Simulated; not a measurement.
Fractional charge and spin in the 6p shell of thorium: the spin-up occupation runs from 2 to 3 and the spin-down occupation from 2 to 3; the fullest corner is Th3+, [Hg] 5f(up 0.5, down 0.5) 6p(up 3, down 3). All-electron calculation, scalar-relativistic Kohn-Sham, BLYP, spin-polarised, spherical densities, point nucleus. Program: a radial shooting solver on a logarithmic mesh with Libxc functionals. Energy (eV) above the fullest corner. The planes named below are the two flat planes that join the four corners, with an edge along up + down = one added electron.

\begin{tabular}{lrrrrr}
down \ up & 2 & 2.25 & 2.5 & 2.75 & 3 \\ \hline
2 & 108.200 & 92.085 & 76.697 & 62.030 & 48.080 \\
2.25 & 92.085 & 76.746 & 62.128 & 48.222 & 35.025 \\
2.5 & 76.697 & 62.128 & 48.270 & 35.117 & 22.664 \\
2.75 & 62.030 & 48.222 & 35.117 & 22.709 & 10.992 \\
3 & 48.080 & 35.025 & 22.664 & 10.992 & 0.000 \\
\end{tabular}

Corners above the fullest one (they belong to Th4+ and the next ion): (up 3, down 2) 48.080 eV, (up 2, down 3) 48.080 eV, (up 2, down 2) 108.20 eV. With half an added electron in each spin the energy lies 0.190 eV from the planes, and with half an added electron in spin up alone -1.443 eV. The planes are only a guide here: the flat-plane condition holds for ground states with one frontier orbital, while this shell lies below other occupied shells, so the corners above the fullest one are inner-hole states and not the ground states of those ions.

Timing: 15 timed runs behind this took 0.38 to 0.39 s of wall time each (median 0.38 s), on one thread (processor not recorded).
